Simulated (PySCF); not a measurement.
Compound: CH8SeSi3.
Numbering: `[SiH3:1][Si@H:2]1[CH2:3][SiH2:4][Se:5]1` (hydrogens: H6, H7, H8 on Si1; H9 on Si2; H10, H11 on C3; H12, H13 on Si4)

A GFN2-xTB structure with every atom displaced at random (by about 0.01 Å) was refined with PBE0-D3(BJ)/def2-SVP geometry optimisation, gas phase in PySCF 2.14.0. Values at the start:

```
     coordinate    start
        Si1–Si2  2.305 Å
         Si1–H6  1.479 Å
         Si2–C3  1.912 Å
        Si2–Se5  2.374 Å
         Si2–H9  1.488 Å
         C3–Si4  1.951 Å
         C3–H10  1.109 Å
         C3–H11  1.087 Å
        Si4–Se5  2.308 Å
        Si4–H12  1.452 Å
        Si4–H13  1.407 Å
     Si1–Si2–C3   116.8°
    Si1–Si2–Se5   112.1°
     Si2–C3–Si4    99.9°
    Si2–Se5–Si4    78.4°
     C3–Si2–Se5    90.3°
     C3–Si4–Se5    91.3°
 Si1–Si2–C3–Si4     117°
Si1–Si2–Se5–Si4    -121°
 Si2–C3–Si4–Se5      -2°
 C3–Si4–Se5–Si2       2°
```

**Question.** How do these coordinates change at the PBE0-D3(BJ)/def2-SVP level?

**Answer.** 
```
     coordinate  PBE0-D3(BJ)/def2-SVP (Å or °)  change
        Si4–H13                          1.494  +0.087
        Si2–Se5                          2.311  -0.063
         C3–Si4                          1.893  -0.058
        Si4–H12                          1.493  +0.041
        Si1–Si2                          2.341  +0.036
         Si1–H6                          1.495  +0.016
         C3–H11                          1.100  +0.013
         Si2–C3                          1.900  -0.012
         C3–H10                          1.101  -0.008
         Si2–H9                          1.496  +0.008
        Si4–Se5                          2.301  -0.007
     Si2–C3–Si4                           94.9    -5.0
     C3–Si2–Se5                           94.9    +4.6
     C3–Si4–Se5                           95.4    +4.1
    Si2–Se5–Si4                           74.6    -3.8
    Si1–Si2–Se5                          109.2    -2.9
     Si1–Si2–C3                          114.4    -2.4
 Si1–Si2–C3–Si4                            109      -8
Si1–Si2–Se5–Si4                           -114      +7
 Si2–C3–Si4–Se5                              5      +7
 C3–Si4–Se5–Si2                             -4      -6
```

The energy falls by 0.387 eV over 16 energy and gradient evaluations, the largest force component goes from 0.0610 to 3.3e-04 Eh/bohr, and the atoms move by 0.407 Å rms after alignment. The bond that changes most is Si4–H13 (SiH2 silicon to Si–H hydrogen), which lengthens by 0.087 Å. Bonds longer at the end by more than 0.005 Å: 8 of 13; shorter: 5. Among the dihedrals that turn most is H7–Si1–Si2–C3, from -12° to -48°. Rotational constants go from 2288, 1047, 806.1 to 2173, 1122, 853.9 MHz.

The run used 140 basis functions and 100 SCF cycles in all.

Whether it is a minimum is left open (no frequencies).

Timing: the PBE0-D3(BJ)/def2-SVP geometry optimisation behind this (13 atoms in its input) needed 2.5 min on one thread of Arm Neoverse V2, with a peak memory of 0.62 GiB. The host was shared, so the time is rough.
